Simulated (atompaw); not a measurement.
## PBEsol PAW (atompaw) dataset for Pr, scalar-relativistic all-electron reference.

```json
{"Element": "praseodymium", "Generator": "atompaw 4.2.0.5", "Type": "PAW", "Functional": "PBEsol", "Relativity": "scalar-relativistic", "Frozen core": "[Kr] 4d10", "Valence charge": "13", "Reference configuration": "4f3 5s2 5p6 5d0 6s0 6p0 (charge +2)", "Partial waves": "5s (bound): rc 2.65 bohr; 6s (bound, empty): rc 2.95 bohr; 5p (bound): rc 2.15 bohr; 6p (bound, empty): rc 2.95 bohr; 5d (bound, empty): rc 2.95 bohr; 5d channel at -0.3 Ry: rc 2.60 bohr; 4f (bound): rc 1.95 bohr; 4f channel at 2.45 Ry: rc 1.95 bohr", "Local potential": "bessel scheme, radius 2.30 bohr", "Core correction": "smooth core density matched at 2.50 bohr", "Augmentation charge": "besselshape compensation charge, radius 2.50 bohr; PAW radius 2.95 bohr; waves and projectors: custom polynom vanderbiltortho"}
```

All-electron outer shells of the reference configuration (PBEsol, scalar-relativistic, ld1.x):

| shell | level (eV) | outermost node (bohr) | outermost maximum (bohr) |
| --- | --- | --- | --- |
| 4p | -227.55 | 0.32 | 0.60 |
| 4d | -123.00 | 0.30 | 0.64 |
| 5s | -51.80 | 0.74 | 1.35 |
| 5p | -34.15 | 0.79 | 1.53 |
| 4f | -13.86 | – | 0.69 |
| 5d | -13.44 | 0.90 | 2.14 |
| 6s | -13.03 | 1.78 | 3.40 |
| 6p | -9.38 | 2.10 | 4.10 |

What the tests gave:

```
Cutoffs needed                                           : 30 Ry and 55 Ry (the cutoffs (Ry, on a coarse ladder) from which the occupation-weighted sum of valence levels, in a spherical-Bessel basis at the reference potential, stays within 10 and 1 mRy of its value at 400 Ry)
Ghost test                                               : no extra level below or beside the all-electron valence levels (s, p, d, f tested) (spherical-Bessel basis up to 400 Ry, 20 bohr box)
Lowest eigenvalue of the overlap operator                : 0.64 (p channel)
Overlap eigenvalues printed by atompaw (projector basis) : 0.00961, 0.0215, 0.611, 0.704, 14.1, 31.2, 196, 475
Share of each valence orbital outside the PAW sphere     : 5s 1 %, 6s 75 %, 5p 4 %, 6p 89 %, 5d 32 %, 4f 2 %
```

Generation and tests took about 9.1 s on one core of a shared server CPU.
